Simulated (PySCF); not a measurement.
Ground-state electric properties of a mixed set of molecules.

All values: CAM-B3LYP/def2-SVPD (PySCF) at GFN2-xTB geometries, gas phase, one conformer each. Core orbitals are frozen in the response; Δα² is half the sum of the squared differences of the principal polarisabilities.

Question: Rank by mean static polarisability, highest first.
A. `O=C(F)c1sc(Cl)cc1F`
B. `C(c1sccc1)#P`
C. `CC#CCC=C=CC`
D. `C1C=CC=C(CC=1)C`
E. `C(/CC)=C/F`
F. `FCC1=COC(=CO1)C#C`

Answer: B (16.15 Å³), C (15.02 Å³), A (14.15 Å³), D (13.68 Å³), F (13.01 Å³), E (7.56 Å³).

Question: Rank by dipole moment, lowest first.
A. `[CH:1]#[C:2][C:3]1=[CH:4][O:5][C:6]([CH2:7][F:8])=[CH:9][O:10]1` with O5–C6–C7–F8 180°
B. `[O:1]=[C:2]([F:3])[c:4]1[s:5][c:6]([Cl:7])[cH:8][c:9]1[F:10]` with O1–C2–C4–S5 0°
C. `[CH3:1][C:2]#[C:3][CH2:4][CH:5]=[C:6]=[CH:7][CH3:8]` with C3–C4–C5–C6 -120°
D. `[CH3:1][CH2:2]/[CH:3]=[CH:4]\[F:5]` with C1–C2–C3–C4 120°
E. `P#CC1=CC=CS1`
F. `[CH3:1][CH2:2][CH2:3][SiH2:4][SiH3:5]` with C1–C2–C3–Si4 178°, C2–C3–Si4–Si5 58°

Answer: C (0.14 D), F (0.76 D), D (1.53 D), A (1.70 D), E (1.92 D), B (3.97 D).

All values together:

| SMILES | formula | μ (D) | HOMO (eV) | LUMO (eV) | α (Å³) | Δα (Å³) | electrons | α per electron (Å³) |
| --- | --- | --- | --- | --- | --- | --- | --- | --- |
| C/C=C(\C)F | C4H7F | 1.95 | -8.30 | 1.37 | 7.59 | 3.47 | 40 | 0.190 |
| O=C(F)c1ccc(O)cc1 | C7H5FO2 | 4.66 | -8.59 | -0.75 | 13.27 | 9.89 | 72 | 0.184 |
| O=C(F)c1sc(Cl)cc1F | C5HClF2OS | 3.97 | -9.03 | -1.56 | 14.15 | 9.98 | 90 | 0.157 |
| CC1=CC=CC=CC1 | C8H10 | 0.76 | -7.48 | 0.33 | 13.68 | 6.15 | 58 | 0.236 |
| P#Cc1cccs1 | C5H3PS | 1.92 | -7.56 | -1.08 | 16.15 | 14.82 | 64 | 0.252 |
| CC#CCC=C=CC | C8H10 | 0.14 | -8.28 | 1.17 | 15.02 | 11.64 | 58 | 0.259 |
| C#CC1=COC(CF)=CO1 | C7H5FO2 | 1.70 | -7.23 | -0.01 | 13.01 | 9.92 | 72 | 0.181 |
| CC/C=C\F | C4H7F | 1.53 | -8.70 | 1.31 | 7.56 | 2.99 | 40 | 0.189 |
| CCC[SiH2][SiH3] | C3H12Si2 | 0.76 | -9.48 | 0.96 | 14.07 | 3.57 | 58 | 0.243 |

Conformers: `[O:1]=[C:2]([F:3])[c:4]1[cH:5][cH:6][c:7]([OH:8])[cH:9][cH:10]1` with O1–C2–C4–C5 179°, C6–C7–O8–H 180°; `[O:1]=[C:2]([F:3])[c:4]1[s:5][c:6]([Cl:7])[cH:8][c:9]1[F:10]` with O1–C2–C4–S5 0°; `[CH3:1][C:2]1=[CH:3][CH:4]=[CH:5][CH:6]=[CH:7][CH2:8]1` with C2–C3–C4–C5 34°, C4–C5–C6–C7 -34°, C6–C7–C8–C2 72°, C1–C2–C8–C7 110°; `[CH3:1][C:2]#[C:3][CH2:4][CH:5]=[C:6]=[CH:7][CH3:8]` with C3–C4–C5–C6 -120°; `[CH:1]#[C:2][C:3]1=[CH:4][O:5][C:6]([CH2:7][F:8])=[CH:9][O:10]1` with O5–C6–C7–F8 180°; `[CH3:1][CH2:2]/[CH:3]=[CH:4]\[F:5]` with C1–C2–C3–C4 120°; `[CH3:1][CH2:2][CH2:3][SiH2:4][SiH3:5]` with C1–C2–C3–Si4 178°, C2–C3–Si4–Si5 58°.

How closely does the mean polarisability follow the number of electrons in this set?

The correlation coefficient is 0.68; α per electron runs from 0.157 to 0.259 Å³.

Time and hardware: 9 timed runs behind this (TDDFT CAM-B3LYP/def2-SVPD; inputs of 10 to 18 atoms) took 14 s to 1.8 min of wall time each (median 66 s), on one thread of Arm Neoverse N1 or Intel Xeon at 2.7 GHz (where recorded). Some hosts were shared, so the times are rough.
